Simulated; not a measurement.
Relaxation of C$_{2}$H$_{10}$AlSbSi (15 atoms, charge 0, multiplicity 1), to a largest force component of 0.015 eV/Å in at most 40 steps.

These are results of an electronic-structure code, RKS PBE-D4/def2-SVP, not measurements.

```xyz
15
Properties=species:S:1:pos:R:3
C -1.330 0.197 1.667
Sb -0.294 -1.583 1.230
C 1.588 -0.565 1.297
Al -0.417 -1.202 -1.383
Si -0.021 0.905 -2.306
H -1.267 0.510 2.728
H -0.953 1.076 1.043
H -2.414 0.109 1.415
H 1.883 -0.337 2.410
H 2.403 -1.215 0.887
H 1.558 0.387 0.767
H -0.906 -2.410 -2.316
H 1.316 1.307 -1.983
H -0.226 0.886 -3.730
H -0.941 1.886 -1.699
```

Question: Where does it end, and by what steps?

Answer: The run converged. After 8 steps the energy has fallen by 0.471 eV; H11 moved furthest, 0.20 Å.

| step | energy less start (eV) | largest force component (eV/Å) | accepted |
| --- | --- | --- | --- |
| 0 | 0.0000 | 2.196 | yes |
| 1 | -0.3866 | 0.650 | yes |
| 2 | -0.4355 | 0.459 | yes |
| 3 | -0.4611 | 0.168 | yes |
| 4 | -0.4691 | 0.033 | yes |
| 5 | -0.4697 | 0.024 | yes |
| 6 | -0.4700 | 0.051 | yes |
| 7 | -0.4709 | 0.019 | yes |
| 8 | -0.4712 | 0.010 | yes |

```xyz
15
Properties=species:S:1:pos:R:3
C -1.402 0.280 1.637
Sb -0.297 -1.616 1.307
C 1.677 -0.599 1.299
Al -0.492 -1.336 -1.358
Si -0.060 0.923 -2.267
H -1.211 0.599 2.680
H -1.068 1.074 0.942
H -2.488 0.107 1.509
H 1.887 -0.281 2.339
H 2.464 -1.308 0.978
H 1.679 0.287 0.637
H -0.853 -2.545 -2.357
H 1.320 1.394 -1.866
H -0.150 1.043 -3.769
H -1.027 1.927 -1.681
```

Time of the run: 31 s on 2 threads of Intel(R) Xeon(R) CPU @ 2.80GHz (Skylake/Cascade Lake) (shared host), peak memory 0.22 GiB.
